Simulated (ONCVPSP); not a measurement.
**Cutoff test, uranium (U), ONCV**

ONCVPSP 4.0.1 input, shortened (lines: element, Z, core and valence counts, functional; n l f; lmax; l rc ep ncon nbas qcut; lloc lpopt rc5 dvloc0; l nproj debl; icmod fcfact rcfact), LDA (Perdew-Zunger), scalar-relativistic:

```
  U 92.00   13    5        3      upf
    1    0    2.00
    2    0    2.00
    2    1    6.00
    3    0    2.00
    3    1    6.00
    3    2   10.00
    4    0    2.00
    4    1    6.00
    4    2   10.00
    4    3   14.00
    5    0    2.00
    5    1    6.00
    5    2   10.00
    5    3    3.00
    6    0    2.00
    6    1    6.00
    6    2    1.00
    7    0    2.00
    3
    0    2.65    0.00    3    6    3.40
    1    1.80    0.00    4    9    3.90
    2    4.00    0.00    4    8    3.30
    3    1.70    0.00    5    9    8.10
    4    4    1.55    4.00
    0    2    3.60
    1    2    3.10
    2    1    3.70
    3    2    3.00
    3    5.75    1.50
```

**Question.** For each optimised wave give the share of its norm inside rc, the residual kinetic energy above qcut (Ha) and the cutoffs (Ha) for errors of 10, 1, 0.1 and 0.01 mHa per electron.

**Answer.**

```json
{"wave": "6s", "norm inside rc": "0.983", "residual KE": "3.2e-05", "10 mHa": "2.4", "1 mHa": "3.2", "0.1 mHa": "4.1", "0.01 mHa": "14.2"}
{"wave": "7s", "norm inside rc": "0.132", "residual KE": "2.3e-04", "10 mHa": "2.0", "1 mHa": "3.0", "0.1 mHa": "9.2", "0.01 mHa": "19.7"}
{"wave": "6p", "norm inside rc": "0.527", "residual KE": "1.1e-02", "10 mHa": "8.1", "1 mHa": "60.2", "0.1 mHa": "84.1", "0.01 mHa": "107.3"}
{"wave": "p projector 2", "norm inside rc": "0.089", "residual KE": "2.8e-02", "10 mHa": "9.6", "1 mHa": "24.0", "0.1 mHa": "59.3", "0.01 mHa": "88.2"}
{"wave": "6d", "norm inside rc": "0.753", "residual KE": "8.1e-06", "10 mHa": "2.9", "1 mHa": "3.9", "0.1 mHa": "4.8", "0.01 mHa": "5.8"}
{"wave": "5f", "norm inside rc": "0.703", "residual KE": "2.2e-03", "10 mHa": "28.8", "1 mHa": "45.8", "0.1 mHa": "107.7", "0.01 mHa": "120.8"}
{"wave": "f projector 2", "norm inside rc": "0.125", "residual KE": "6.6e-03", "10 mHa": "31.4", "1 mHa": "53.9", "0.1 mHa": "127.7", "0.01 mHa": "145.2"}
```

The occupied waves need 60 Ha and 108 Ha for 1 and 0.1 mHa. 1 of 4 tests not solved or not reliable.

Timing: the ONCVPSP run behind this took 4.1 s of wall time on one thread (processor not recorded).
